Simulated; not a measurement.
All-electron atom: Hs13+ in [Rn] 5f9 (the NIST ground configuration).

Calculated with a radial shooting solver on a logarithmic mesh with Libxc functionals: non-relativistic Kohn-Sham, LB94 model potential, spin-polarised, spherical densities, point nucleus; open shells are filled with parallel spins first (spin-orbit coupling, left out, can overturn this in heavy ions); relativity is left out, which matters for an element this heavy.

Energy parts (eV):
part                   energy
kinetic            1021894.13
electron-nucleus  -2398011.87
Hartree             370733.80
(The LB94 potential has no energy functional, so no total or exchange-correlation energy is given.)

Orbitals (lengths in bohr, moments of r in powers of bohr; <r^-3> diverges for s and p1/2):
orbital  occ.  eigenvalue (eV)  <1/r>  <r^-3>      <r>      <r^2>
1s down     1        -140690.3  107.5       -  0.01398  0.0002609
1s up       1        -140690.3  107.5       -  0.01398  0.0002609
2s down     1        -25451.53  25.66       -  0.05814   0.003957
2s up       1        -25451.44  25.66       -  0.05814   0.003957
2p down     3        -24772.73  25.73   46570  0.04892   0.002891
2p up       3        -24772.67  25.73   46570  0.04892   0.002891
3s up       1        -6974.877  10.25       -   0.1429    0.02325
3s down     1        -6973.894  10.25       -   0.1429    0.02324
3p up       3        -6628.337  10.23   10910   0.1350    0.02103
3p down     3        -6627.506  10.24   10920   0.1350    0.02103
3d up       5        -5977.904  10.21    2022   0.1162    0.01568
3d down     5        -5977.446  10.21    2022   0.1162    0.01567
4s up       1        -2118.740  4.792       -   0.2965    0.09870
4s down     1        -2118.570  4.789       -   0.2966    0.09875
4p up       3        -1948.927  4.729    3041   0.2936    0.09742
4p down     3        -1948.678  4.727    3037   0.2937    0.09747
4d up       5        -1629.513  4.607   530.0   0.2850    0.09292
4d down     5        -1629.042  4.604   529.3   0.2851    0.09298
4f up       7        -1180.774  4.429   149.0   0.2635    0.07983
4f down     7        -1179.852  4.427   148.9   0.2636    0.07990
5s up       1        -688.4380  2.365       -   0.5803     0.3751
5s down     1        -685.8496  2.371       -   0.5793     0.3740
5p up       3        -615.0779  2.288   855.6   0.5940     0.3946
5p down     3        -612.3788  2.293   861.1   0.5929     0.3932
5d up       5        -481.8848  2.124   134.4   0.6259     0.4417
5d down     5        -478.9856  2.131   135.5   0.6246     0.4400
5f up       7        -311.6211  1.830   29.53   0.7009     0.5626
5f down     2        -308.5029  1.837   29.86   0.6993     0.5607
6s up       1        -282.2188  1.187       -    1.116      1.379
6s down     1        -279.4483  1.179       -    1.122      1.392
6p up       3        -254.1705  1.123   231.6    1.173      1.526
6p down     3        -251.6677  1.114   227.2    1.180      1.543

The highest occupied level is 6p down at -251.67 eV. Spin moment in Bohr magnetons: 5.

Run time: the calculation behind this needed 0.19 s on one thread (processor not recorded).
